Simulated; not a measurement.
A geometry optimisation was started from the structure below. HfBr4 (intended: SMILES [Br][Hf]([Br])([Br])[Br]), bond Hf1-Br4 stretched by 0.9 A.

```xyz
5

Hf     0.0736    -0.1543     0.0606
Br     2.0348    -0.7343    -1.3661
Br     0.8161     0.1462     2.4216
Br    -1.3151     2.7312    -1.0606
Br    -1.6092    -1.9889    -0.0555
```
Charge 0, spin multiplicity 1.

What does the optimisation end at, by PBE0/def2-TZVP with def2 ECPs, restricted?

After 7 energy evaluations the energy has fallen by 49.4 kcal/mol and the intended bonds are there. The end point (Td): minimum.

Final geometry:
```xyz
5

Hf     0.0000     0.0000     0.0000
Br     1.9449    -0.5774    -1.4098
Br     0.7376     0.2955     2.3394
Br    -1.0137     2.1003    -0.8153
Br    -1.6686    -1.8185    -0.1143
```

Spin–orbit coupling is left out, which matters for heavy atoms. Bonds are judged by distance (1.2 times the sum of covalent radii, 1.32 for bridging hydrogen, 1.5 where pieces are held stiffly; atoms across a flat four-ring of two O, N, S or halogen bridges, and doubly bridged s-block atoms, are not joined).
